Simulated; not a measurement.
Relaxation of the cluster C₇H₅⁺ with RKS r2SCAN-D4/def2-SVP.

```sh
$ dft run in.yaml --threads 4 --pin off --events-out ev --progress --plain --max-ram 4787MiB
```

```yaml
crystal:
  periodic: [false, false, false]
  atoms:
    - {symbol: C, position_ang: [0.781240, -0.893520, 0.097570]}
    - {symbol: C, position_ang: [0.650950, -1.590980, -1.075060]}
    - {symbol: C, position_ang: [-0.502180, 0.055440, -1.253530]}
    - {symbol: C, position_ang: [-0.629320, 2.030790, 1.912610]}
    - {symbol: C, position_ang: [-0.120910, 0.257690, 0.082700]}
    - {symbol: C, position_ang: [-0.384070, -1.031870, -1.960950]}
    - {symbol: C, position_ang: [-0.371470, 1.177410, 1.000030]}
    - {symbol: H, position_ang: [-1.500290, 1.958360, 2.551090]}
    - {symbol: H, position_ang: [-0.700270, -1.386200, -2.917770]}
    - {symbol: H, position_ang: [1.505640, -1.056910, 0.874520]}
    - {symbol: H, position_ang: [0.004430, 2.886380, 2.104860]}
    - {symbol: H, position_ang: [1.266240, -2.406610, -1.416060]}
basis:
  gaussian: {orbitals: def2-SVP}
total_charge: 1
hamiltonian: {xc: r2scan, dispersion: d4}
scf: {lower_state_search: "off"}
output: {orbitals: {seedname: orbitals}}
relax: {f_tol: 0.02, max_steps: 100}
```

Run time 16 s (4 threads of Arm Neoverse V2 on a shared host).

Positions (Å) and forces (eV/Å) at steps 1, 2, 3, 4, 5, 6, 7, 8, 10, 12 of 12:

```xyz
12
step=1 energy=-7316.9547 eV
C     0.781   -0.894    0.098   -0.329   -0.175    0.412
C     0.651   -1.591   -1.075   -0.355   -0.135   -0.075
C    -0.502    0.055   -1.254    0.285    1.138   -0.726
C    -0.629    2.031    1.913   -0.103    0.564    0.559
C    -0.121    0.258    0.083   -0.152   -0.097    0.627
C    -0.384   -1.032   -1.961   -0.122   -0.547   -0.066
C    -0.371    1.177    1.000    0.026   -0.439   -0.421
H    -1.500    1.958    2.551   -0.553   -0.207    0.332
H    -0.700   -1.386   -2.918   -0.388   -0.354   -0.649
H     1.506   -1.057    0.875    0.633    0.080    0.367
H     0.004    2.886    2.105    0.466    0.507   -0.016
H     1.266   -2.407   -1.416    0.591   -0.335   -0.344
12
step=2 energy=-7317.1330 eV
C     0.725   -0.952    0.137   -0.157    0.357    0.464
C     0.634   -1.619   -1.072   -0.333   -0.276   -0.656
C    -0.418    0.091   -1.290   -0.218    0.610   -0.095
C    -0.631    2.054    1.924   -0.040    0.204    0.202
C    -0.171    0.216    0.112    0.326   -0.239    0.133
C    -0.390   -1.037   -1.972    0.405   -0.513    0.152
C    -0.399    1.165    1.018   -0.048   -0.088   -0.060
H    -1.473    1.965    2.622   -0.199    0.003   -0.107
H    -0.720   -1.393   -2.941   -0.172   -0.089   -0.128
H     1.509   -1.068    0.887    0.152    0.000   -0.025
H     0.000    2.946    2.041    0.189   -0.088    0.041
H     1.334   -2.368   -1.465    0.095    0.121    0.079
12
step=3 energy=-7317.1790 eV
C     0.726   -0.957    0.144   -0.115    0.364    0.382
C     0.632   -1.627   -1.075   -0.173   -0.160   -0.765
C    -0.408    0.095   -1.299   -0.077    0.206   -0.105
C    -0.637    2.056    1.933   -0.158    0.346    0.343
C    -0.177    0.206    0.121    0.359   -0.173    0.125
C    -0.405   -1.057   -1.963    0.353   -0.374    0.312
C    -0.405    1.160    1.026   -0.038   -0.010    0.003
H    -1.599    2.061    2.509    0.598    0.004   -0.348
H    -0.780   -1.437   -2.917   -0.018    0.081    0.121
H     1.561   -1.031    0.857   -0.144   -0.047   -0.189
H     0.112    2.858    2.160   -0.443   -0.486   -0.126
H     1.379   -2.327   -1.495   -0.144    0.250    0.247
12
step=4 energy=-7317.2070 eV
C     0.721   -0.955    0.146    0.048    0.268    0.199
C     0.634   -1.620   -1.081   -0.193   -0.115   -0.394
C    -0.403    0.101   -1.304    0.001    0.193   -0.167
C    -0.640    2.056    1.928   -0.014    0.090    0.141
C    -0.156    0.218    0.114    0.118   -0.261    0.083
C    -0.406   -1.060   -1.956    0.206   -0.213    0.235
C    -0.397    1.165    1.020   -0.049    0.020    0.005
H    -1.592    2.058    2.490    0.157   -0.004   -0.122
H    -0.799   -1.449   -2.897   -0.014    0.076    0.047
H     1.551   -1.043    0.859   -0.046   -0.034   -0.122
H     0.101    2.839    2.176   -0.138   -0.149   -0.071
H     1.387   -2.311   -1.493   -0.076    0.129    0.166
12
step=5 energy=-7317.1599 eV rejected
C     0.812   -0.911    0.121   -0.499   -0.416    0.050
C     0.599   -1.653   -1.060    0.099    0.202   -0.470
C    -0.279    0.188   -1.332   -0.357   -0.153   -0.053
C    -0.689    2.039    1.907   -0.098   -0.004    0.202
C    -0.077    0.232    0.100    0.402    0.855    0.306
C    -0.400   -1.016   -1.913    0.236   -0.617   -0.045
C    -0.387    1.175    0.995    0.325   -0.251   -0.021
H    -1.652    1.993    2.438    0.011    0.064   -0.058
H    -0.880   -1.395   -2.821    0.077    0.090    0.097
H     1.668   -1.026    0.800   -0.131    0.046   -0.073
H     0.026    2.821    2.206   -0.044    0.001   -0.051
H     1.260   -2.447   -1.443   -0.019    0.184    0.116
12
step=6 energy=-7317.1953 eV rejected
C     0.756   -0.946    0.137    0.055   -0.072    0.009
C     0.613   -1.632   -1.083    0.005    0.006   -0.068
C    -0.339    0.151   -1.315   -0.099   -0.024    0.002
C    -0.640    2.010    1.964   -0.358    0.415   -0.424
C    -0.094    0.228    0.115    0.019    0.065    0.073
C    -0.408   -1.041   -1.927    0.008   -0.108   -0.031
C    -0.369    1.153    1.033    0.099   -0.055    0.084
H    -1.644    2.058    2.415    0.124   -0.159    0.139
H    -0.856   -1.423   -2.847    0.036    0.085    0.037
H     1.606   -1.060    0.821   -0.041   -0.004   -0.037
H     0.036    2.854    2.166    0.136   -0.137    0.177
H     1.339   -2.352   -1.478    0.016   -0.010    0.040
12
step=7 energy=-7317.2198 eV
C     0.738   -0.944    0.142   -0.020    0.108    0.029
C     0.622   -1.629   -1.079   -0.103    0.020   -0.249
C    -0.384    0.127   -1.317    0.074   -0.035   -0.031
C    -0.650    2.050    1.927   -0.019    0.037    0.073
C    -0.131    0.227    0.110    0.024   -0.127   -0.075
C    -0.403   -1.055   -1.947    0.114   -0.087    0.254
C    -0.390    1.168    1.017    0.010    0.021    0.036
H    -1.605    2.042    2.478    0.070    0.005   -0.064
H    -0.816   -1.440   -2.882    0.000    0.059    0.037
H     1.577   -1.039    0.842   -0.049   -0.022   -0.082
H     0.082    2.835    2.184   -0.066   -0.068   -0.035
H     1.360   -2.342   -1.475   -0.036    0.086    0.106
12
step=8 energy=-7317.2247 eV
C     0.746   -0.939    0.137    0.057    0.004    0.051
C     0.616   -1.630   -1.081    0.029   -0.047   -0.036
C    -0.358    0.142   -1.324   -0.001    0.003    0.036
C    -0.658    2.047    1.924    0.004   -0.047   -0.009
C    -0.110    0.232    0.105   -0.062    0.106    0.045
C    -0.407   -1.054   -1.928   -0.042   -0.073   -0.126
C    -0.383    1.170    1.013    0.058   -0.017    0.018
H    -1.623    2.039    2.451   -0.014    0.011   -0.006
H    -0.838   -1.434   -2.856    0.004    0.038    0.024
H     1.593   -1.043    0.824   -0.020   -0.004   -0.023
H     0.072    2.820    2.201   -0.007    0.017   -0.008
H     1.350   -2.348   -1.466   -0.005    0.007    0.035
12
step=10 energy=-7317.2228 eV rejected
C     0.744   -0.945    0.136   -0.045   -0.036    0.026
C     0.612   -1.638   -1.081    0.012   -0.005   -0.021
C    -0.345    0.137   -1.315   -0.192    0.067    0.028
C    -0.657    2.047    1.927    0.003    0.043   -0.006
C    -0.121    0.222    0.117    0.162    0.073   -0.017
C    -0.408   -1.054   -1.930    0.089   -0.069   -0.053
C    -0.375    1.164    1.024   -0.033   -0.044   -0.023
H    -1.624    2.040    2.451   -0.017   -0.006   -0.010
H    -0.837   -1.417   -2.864   -0.012    0.012    0.015
H     1.601   -1.039    0.809    0.017   -0.022    0.026
H     0.060    2.839    2.188    0.017   -0.016    0.020
H     1.349   -2.355   -1.462   -0.001    0.004    0.014
12
step=12 energy=-7317.2258 eV
C     0.747   -0.943    0.136   -0.005   -0.009   -0.009
C     0.615   -1.634   -1.082   -0.001    0.003    0.004
C    -0.359    0.138   -1.318   -0.012    0.001    0.002
C    -0.658    2.047    1.926    0.005    0.004   -0.005
C    -0.110    0.230    0.111    0.003    0.006   -0.013
C    -0.407   -1.055   -1.931    0.011   -0.002    0.007
C    -0.376    1.168    1.020    0.002   -0.007    0.007
H    -1.626    2.039    2.447   -0.008   -0.003   -0.001
H    -0.841   -1.423   -2.861   -0.003    0.005    0.000
H     1.598   -1.045    0.816    0.006   -0.001    0.005
H     0.065    2.831    2.197    0.001    0.004    0.002
H     1.351   -2.353   -1.461    0.001   -0.002   -0.001
```

The restricted singlet is unstable towards broken spin symmetry in Hartree–Fock (as tested in another run); at r2SCAN-D4/def2-SVP this wasn't settled. Another isomer (singlet) lies 2.59 eV lower at PBE0-D4/def2-TZVP; other spin states weren't run for this one.
